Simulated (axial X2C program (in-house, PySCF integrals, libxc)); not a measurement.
## Levels of NaFr⁺ by electron attachment to NaFr²⁺ (EOM-EA-CCSD)

Computed with an axial X2C code built on PySCF integrals: two-component X2C with atomic mean-field Coulomb and Gaunt terms, Gaussian nuclei, basis Fr dyall-acv3z, Na dyall-acv3z with contracted cores.

R = 4.478 Å (near the PBE0 minimum at charge 1 of the determinant lowest at the starting distance; the state shown can have its own minimum elsewhere).

Levels of NaFr⁺ obtained by attaching an electron to NaFr²⁺:

```json
{"Ω": "1/2", "binding energy (eV)": "8.556", "above lowest (cm⁻¹)": "0", "attached spinor": "55% Na sσ, 16% Fr sσ, 12% Fr pσ", "one-particle weight": "0.99"}
{"Ω": "1/2", "binding energy (eV)": "6.619", "above lowest (cm⁻¹)": "15624", "attached spinor": "39% Fr sσ, 28% Na pσ, 20% Na sσ", "one-particle weight": "0.99"}
{"Ω": "1/2", "binding energy (eV)": "6.247", "above lowest (cm⁻¹)": "18620", "attached spinor": "55% Na pπ, 21% Fr dπ, 16% Fr pπ", "one-particle weight": "0.99"}
{"Ω": "3/2", "binding energy (eV)": "6.199", "above lowest (cm⁻¹)": "19014", "attached spinor": "59% Na pπ, 22% Fr dπ, 12% Fr pπ", "one-particle weight": "0.99"}
{"Ω": "1/2", "binding energy (eV)": "5.561", "above lowest (cm⁻¹)": "24158", "attached spinor": "35% Na pσ, 23% Fr dσ, 19% Fr sσ", "one-particle weight": "0.99"}
{"Ω": "1/2", "binding energy (eV)": "4.740", "above lowest (cm⁻¹)": "30782", "attached spinor": "32% Fr pπ, 23% Fr pσ, 15% Fr dσ", "one-particle weight": "0.99"}
{"Ω": "5/2", "binding energy (eV)": "4.680", "above lowest (cm⁻¹)": "31264", "attached spinor": "81% Fr dδ, 19% Na dδ", "one-particle weight": "0.99"}
```

(1) Take the first Ω = 1/2 and Ω = 3/2 rows of π character: how far apart are they, and which lies lower?

This point took 13 s on 1 thread of Arm Neoverse V2, with other jobs on the host.

Reference electrons by ω block (each with its −ω partner): 1/2: 28, 3/2: 14, 5/2: 5, 7/2: 1. 16 electrons of NaFr²⁺ correlated (inner shells frozen), 88 natural virtual spinors (a truncated set); levels can be off by some tenths of an eV. Roots sought by Ω: (1/2: 5, 3/2: 4, 5/2: 2, 7/2: 1); rows need 60 % one-particle weight and stop where some Ω has no more roots. Missing are any skipped roots, higher Ω and states of a further excitation; these come out far too high here and may in truth be low or lowest. T1 of the reference 0.003 (Lee–Taylor). The reference was not checked to be the lowest state of its species. Number of frozen shells: Fr 5 s, 4 p, 3 d, 1 f; Na 1 s.

## Answers

(1) E(3/2) − E(1/2) = 19014 − 18620 = 394 cm⁻¹ at EOM-EA-CCSD: regular, Ω = 1/2 lower. Splittings at this level can be off by ten to twenty per cent.
